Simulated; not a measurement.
Coulomb parameter of the 5f shell of the einsteinium ion Es2+ in the model configuration [Rn] 5f10 7s1, as a second difference U = [E(n + 0.5) + E(n - 0.5) - 2 E(n)] / (0.5)^2 with all orbitals relaxed. "Bare": the charge of the atom changes with n. "Screened": the 7s shell takes up the change at fixed total charge, which measures U(5f,5f) + U(7s,7s) - 2 U(5f,7s). Calculated with a radial shooting solver on a logarithmic mesh with Libxc functionals: scalar-relativistic Kohn-Sham, PBEsol, spin-unpolarised, spherical densities, finite nucleus; Fermi nuclear charge, rms radius 5.85 fm (estimated from 0.836 A^(1/3) + 0.57 fm).

| case | configuration | E - E(n) (eV) |
|---|---|---|
| start | [Rn] 5f10 7s1 | 0.000 |
| bare +0.5 | [Rn] 5f10.5 7s1 | -10.775 |
| bare -0.5 | [Rn] 5f9.5 7s1 | 14.461 |
| screened +0.5 | [Rn] 5f10.5 7s0.5 | -3.385 |
| screened -0.5 | [Rn] 5f9.5 7s1.5 | 4.490 |

U(bare) = 14.744 eV, U(screened by 7s) = 4.420 eV, against the Slater integral F0(5f,5f) = 22.624 eV with frozen orbitals.

Time and hardware: 5 timed runs behind this took 0.24 to 0.26 s of wall time each (median 0.24 s), on one thread (processor not recorded).
